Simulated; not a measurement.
Ionisation ladder of polonium, from Po66+ to Po83+. Each ion is in the ground configuration listed by NIST, and IE = E(next ion) - E(this ion), with E = 0 for the bare nucleus. Calculated with a radial shooting solver on a logarithmic mesh with Libxc functionals: scalar-relativistic Kohn-Sham, LDA (Slater exchange, VWN5 correlation), spin-polarised, spherical densities, finite nucleus; open shells are filled with parallel spins first (spin-orbit coupling, left out, can overturn this in heavy ions); Fermi nuclear charge, rms radius 5.5628 fm.

species,configuration,E (hartree),"IE, Delta-SCF (eV)",-e(HOMO) (eV),HOMO,<r> HOMO (bohr),"IE, NIST (eV)",kind,error (eV)
Po66+,[Ar],-17227.0316,7990.5,7924.5,3p,0.158,7810,theory,+180.5
Po67+,[Ne] 3s2 3p5,-16933.3862,8132.3,8066.6,3p down,0.158,7950,theory,+182.3
Po68+,[Ne] 3s2 3p4,-16634.5288,8272.1,8207.5,3p down,0.157,8100,theory,+172.1
Po69+,[Ne] 3s2 3p3,-16330.5342,8452.9,8384.7,3p up,0.156,8240,theory,+212.9
Po70+,[Ne] 3s2 3p2,-16019.8965,8597.6,8529.7,3p up,0.156,9050,theory,-452.4
Po71+,[Ne] 3s2 3p1,-15703.9421,8740.1,8673.3,3p up,0.155,9220,theory,-479.9
Po72+,[Ne] 3s2,-15382.7500,9577.9,9517.0,3s,0.155,9550,theory,+27.9
Po73+,[Ne] 3s1,-15030.7678,9734.3,9673.0,3s up,0.155,9710,theory,+24.3
Po74+,[Ne],-14673.0401,21370,21188,2p,0.0586,20670,theory,+699.9
Po75+,[He] 2s2 2p5,-13887.7123,21754,21573,2p down,0.0583,21050,theory,+704.0
Po76+,[He] 2s2 2p4,-13088.2693,22131,21954,2p down,0.0580,21470,theory,+660.6
Po77+,[He] 2s2 2p3,-12274.9831,22639,22450,2p up,0.0576,21860,theory,+779.0
Po78+,[He] 2s2 2p2,-11443.0136,23033,22845,2p up,0.0573,24860,theory,-1826.8
Po79+,[He] 2s2 2p1,-10596.5582,23420,23236,2p up,0.0570,25360,theory,-1940.3
Po80+,[He] 2s2,-9735.9007,26042,25895,2s,0.0630,25990,theory,+51.7
Po81+,[He] 2s1,-8778.8856,26437,26287,2s up,0.0628,26390.4,theory,+46.2
Po82+,[He],-7807.3602,105385,104788,1s,0.0155,105064.3,theory,+320.4
Po83+,1s1,-3934.5421,107064,106464,1s up,0.0154,106983.4,theory,+80.9

Reference values: NIST Atomic Spectra Database (exp. = measured, semi-emp. = semi-empirical, theory = theoretical value adopted there). The ionisation energy per charge of the ion left behind rises most, in proportion, at Po82+ ([He]), from 322.40 to 1269.7 eV. Open shells are spherical and high-spin; term and fine-structure splittings are not resolved. Spin-orbit splitting is averaged out at the scalar-relativistic level.

Run times: 18 timed runs behind this took 0.03 to 0.11 s of wall time each (median 0.08 s), on one thread (processor not recorded).
